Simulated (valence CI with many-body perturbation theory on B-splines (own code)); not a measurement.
# E1 line list for Es16+

Level of theory: configuration interaction combined with many-body perturbation theory (CI+MBPT): five valence electrons over a frozen Dirac-Fock core [Xe] 4f14 5d10, radial functions for each j: 7 s, 7 p, 7 d, 7 f, 4 g, 2 h, with the one-electron correlation potential Σ1, the two-electron term Σ2, the three-electron term Σ3, Breit, model QED; selected CI, second order for the rest, scaled by the run's own slope (own B-spline code, finite nucleus).

No measured spectrum was set against this ion. As an estimate, terms of the open shell hold to a few per cent of their energy, and close levels can change places; configurations with another count of f electrons can be misplaced by thousands of cm⁻¹. Among the levels kept, up to 1500 cm⁻¹ of a level comes from second order outside the variational space, and about a tenth of that is noise between levels of different J, which matters for small intervals. The lowest computed level is not the ground level that NIST lists (°, for many ions itself from theory).

Lines 151 to 200 of 507 in falling wavelength, among levels below 295390 cm⁻¹, chosen from the strongest by gf and those to the six lowest levels. Wavelengths and rates use the calculated energies, so an error of 2000 cm⁻¹ moves a line at 44.35 nm by 0.89 % and its rate by three times that or more. Electric multipoles are in the length gauge, E1 and E2 with the static RPA response of the core. Weak lines are less certain than strong ones. Lines between different terms over intervals too small for the method are left out, as are lines whose strength nearly cancels. Where a level lies close to another of its J and parity, the split of strength between their lines is uncertain. The highest levels of a list are the least certain.

Levels are named by their leading jj configuration (3d3/2^4 stands for four electrons in 3d with j = 3/2), which in mixed levels can hold well under half, so a name can repeat and another be missing. Letters in brackets count levels of one name in rising energy.

```tsv
λ vac (nm)	Upper	Lower	A (s⁻¹)	log gf	Branch %
44.35	(5f5/2^2 5f7/2 6s 6p1/2) J=5/2 [b]	(5f5/2 5f7/2 6s^2 6p1/2) J=7/2 [b]	2.12e+08	-1.42	10.6
44.35	(5f5/2^2 5f7/2 6s 6p1/2) J=5/2 [e]	(5f5/2^2 5f7/2 6s^2) J=5/2 [a]	2.56e+08	-1.34	9.9
44.35	(5f5/2^3 5f7/2 6s) J=15/2	(5f5/2^2 5f7/2 6s^2) J=15/2 [b]	2.42e+08	-0.94	20.1
44.33	(5f5/2^2 5f7/2 6s 6p1/2) J=11/2 [g]	(5f5/2 5f7/2^2 6s^2) J=9/2 [a]	9.66e+07	-1.47	5.8
44.33	(5f5/2^2 5f7/2 6s 6p1/2) J=15/2 [b]	(5f5/2 5f7/2 6s^2 6p1/2) J=13/2	1.46e+08	-1.16	18.4
44.32	(5f5/2^2 6s 6p1/2^2) J=9/2	(5f5/2^2 6s^2 6p1/2) J=7/2	8.26e+08	-0.61	32.5
44.31	(5f5/2^2 5f7/2^2 6s) J=13/2	(5f5/2 5f7/2 6s^2 6p1/2) J=11/2 [b]	5.89e+07	-1.61	16.7
44.30	(5f5/2^2 5f7/2^2 6s) J=15/2	(5f5/2^2 5f7/2 6s^2) J=15/2 [a]	3.09e+08	-0.84	71.6
44.26	(5f5/2^2 5f7/2 6s 6p1/2) J=3/2 [f]	(5f5/2^2 5f7/2 6s^2) J=1/2	1.91e+08	-1.65	8.9
44.16	(5f5/2^2 5f7/2 6s 6p1/2) J=9/2 [i]	(5f5/2^2 5f7/2 6s^2) J=7/2 [b]	1.21e+08	-1.45	5.3
44.16	(5f5/2^2 5f7/2 6s 6p1/2) J=5/2 [b]	(5f5/2 5f7/2 6s^2 6p1/2) J=3/2 [a]	9.01e+08	-0.80	44.9
44.14	(5f5/2 5f7/2 6s 6p1/2^2) J=7/2	(5f5/2 5f7/2 6s^2 6p1/2) J=7/2 [b]	1.20e+08	-1.55	5.8
44.13	(5f5/2^3 6s 6p1/2) J=5/2 [a]	(5f5/2^2 6s^2 6p1/2) J=3/2	1.38e+09	-0.62	63.6
44.11	(5f5/2^2 5f7/2 6s 6p1/2) J=5/2 [f]	(5f5/2^2 5f7/2 6s^2) J=5/2 [a]	1.61e+08	-1.55	11.4
44.08	(5f5/2^3 5f7/2 6s) J=9/2 [b]	(5f5/2 5f7/2^2 6s^2) J=9/2 [a]	1.88e+08	-1.26	13.7
44.07	(5f5/2 5f7/2 6s 6p1/2^2) J=11/2 [b]	(5f5/2^2 5f7/2 6s^2) J=9/2 [a]	7.23e+07	-1.60	3.9
44.05	(5f5/2^2 5f7/2^2 6s) J=9/2	(5f5/2^2 5f7/2 6s^2) J=9/2 [b]	1.60e+08	-1.33	14.0
44.04	(5f5/2^2 5f7/2 6s 6p1/2) J=3/2 [d]	(5f5/2^2 5f7/2 6s^2) J=5/2 [b]	4.66e+08	-1.27	41.6
44.04	(5f5/2^2 6s 6p1/2^2) J=7/2 [a]	(5f5/2^2 6s^2 6p1/2) J=5/2	1.60e+07	-2.43	0.6
44.03	(5f5/2 5f7/2^2 6s 6p1/2) J=11/2 [c]	(5f5/2^2 5f7/2 6s^2) J=9/2 [b]	7.99e+07	-1.55	4.9
44.03	(5f5/2^2 5f7/2 6s 6p1/2) J=9/2 [h]	(5f5/2^2 5f7/2 6s^2) J=7/2 [a]	2.02e+08	-1.23	11.2
44.02	(5f5/2^3 6s 6p1/2) J=7/2	(5f5/2^2 6s^2 6p1/2) J=7/2	1.94e+08	-1.35	9.2
43.99	(5f5/2 5f7/2 6s 6p1/2^2) J=13/2	(5f5/2 5f7/2 6s^2 6p1/2) J=13/2	3.57e+08	-0.84	13.3
43.98	(5f5/2^2 5f7/2 6s 6p1/2) J=13/2 [d]	(5f5/2 5f7/2^2 6s^2) J=13/2 [a]	2.78e+08	-0.95	11.4
43.98	(5f5/2^2 5f7/2 6s 6p1/2) J=11/2 [g]	(5f5/2 5f7/2^2 6s^2) J=13/2 [a]	2.79e+08	-1.01	16.7
43.98	(5f5/2^2 5f7/2 6s 6p1/2) J=3/2 [a]	(5f5/2 6s^2 6p1/2^2) J=5/2	4.96e+08	-1.24	32.1
43.97	(5f5/2^2 5f7/2 6s 6p1/2) J=7/2 [e]	(5f5/2^2 5f7/2 6s^2) J=5/2 [a]	1.82e+08	-1.37	7.9
43.93	(5f5/2 5f7/2 6s 6p1/2^2) J=7/2	(5f5/2 5f7/2 6s^2 6p1/2) J=9/2 [b]	1.17e+08	-1.57	5.7
43.91	(5f5/2^2 5f7/2 6s 6p1/2) J=9/2 [k]	(5f5/2 5f7/2^2 6s^2) J=11/2 [a]	1.50e+08	-1.36	7.9
43.91	(5f5/2 5f7/2^2 6s 6p1/2) J=13/2 [b]	(5f5/2 5f7/2^2 6s^2) J=11/2 [a]	4.69e+08	-0.72	18.5
43.90	(5f5/2 5f7/2^2 6s 6p1/2) J=9/2 [c]	(5f5/2 5f7/2^2 6s^2) J=7/2 [a]	3.96e+08	-0.94	28.5
43.83	(5f5/2^2 5f7/2 6s 6p1/2) J=3/2 [b]	(5f5/2 6s^2 6p1/2^2) J=5/2	1.57e+08	-1.74	14.7
43.81	(5f5/2 5f7/2 6s 6p1/2^2) J=11/2 [a]	(5f5/2 5f7/2 6s^2 6p1/2) J=9/2 [a]	4.10e+08	-0.85	25.0
43.81	(5f5/2^2 5f7/2 6s 6p1/2) J=5/2 [a]	(5f5/2 6s^2 6p1/2^2) J=5/2	7.13e+07	-1.91	8.5
43.79	(5f5/2^2 5f7/2 6s 6p1/2) J=3/2 [c]	(5f5/2^3 6s^2) J=5/2	3.38e+08	-1.41	27.4
43.77	(5f5/2 5f7/2^2 6s 6p1/2) J=15/2 [a]	(5f5/2 5f7/2 6s^2 6p1/2) J=13/2	6.41e+07	-1.53	5.5
43.76	(5f5/2^2 6s 6p1/2^2) J=9/2	(5f5/2^3 6s^2) J=9/2	3.95e+08	-0.95	15.6
43.72	(5f5/2^2 5f7/2^2 6s) J=9/2	(5f7/2^2 6s^2 6p1/2) J=7/2	2.74e+08	-1.11	23.9
43.72	(5f5/2^2 5f7/2 6s 6p1/2) J=11/2 [c]	(5f5/2 5f7/2 6s^2 6p1/2) J=9/2 [b]	6.67e+07	-1.64	3.5
43.71	(5f5/2^2 5f7/2^2 6s) J=13/2	(5f5/2^2 5f7/2 6s^2) J=13/2	2.31e+08	-1.03	65.5
43.68	(5f5/2^2 5f7/2 6s 6p1/2) J=1/2 [c]	(5f5/2^2 5f7/2 6s^2) J=1/2	7.96e+08	-1.34	43.8
43.67	(5f5/2 5f7/2 6s 6p1/2^2) J=7/2	(5f5/2 5f7/2 6s^2 6p1/2) J=5/2	9.32e+08	-0.67	45.2
43.66	(5f5/2^2 5f7/2 6s 6p1/2) J=11/2 [e]	(5f5/2^2 5f7/2 6s^2) J=13/2	9.43e+07	-1.49	4.1
43.64	(5f5/2^2 5f7/2 6s 6p1/2) J=5/2 [c]	(5f5/2^2 5f7/2 6s^2) J=3/2 [a]	2.36e+08	-1.39	12.6
43.59	(5f5/2 5f7/2^2 6s 6p1/2) J=9/2 [c]	(5f5/2 5f7/2^2 6s^2) J=11/2 [a]	1.44e+08	-1.39	10.4
43.57	(5f5/2^2 5f7/2 6s 6p1/2) J=1/2 [b]	(5f5/2 5f7/2 6s^2 6p1/2) J=3/2 [b]	6.38e+08	-1.44	30.7
43.56	(5f5/2^2 5f7/2 6s 6p1/2) J=5/2 [g]	(5f5/2^2 5f7/2 6s^2) J=5/2 [b]	1.31e+08	-1.65	11.2
43.53	(5f5/2^2 5f7/2 6s 6p1/2) J=7/2 [j]	(5f7/2^2 6s^2 6p1/2) J=5/2	1.57e+08	-1.45	8.5
43.53	(5f5/2^3 5f7/2 6s) J=17/2	(5f5/2^2 5f7/2 6s^2) J=15/2 [a]	1.77e+08	-1.04	58.5
43.51	(5f5/2^2 5f7/2 6s 6p1/2) J=13/2 [c]	(5f5/2^2 5f7/2 6s^2) J=13/2	4.59e+08	-0.74	57.8
```

(1) How does gf follow from A for the line at 43.59 nm?

## Answers

(1) gf = 1.4992 × (2J+1)_upper × A / σ², with σ = 229394 cm⁻¹ and 2J+1 = 10: gf = 0.0410.

The calculation behind this took 23 min of wall time on one thread of Intel Xeon at 2.3 GHz. The host was shared, so the time is rough.
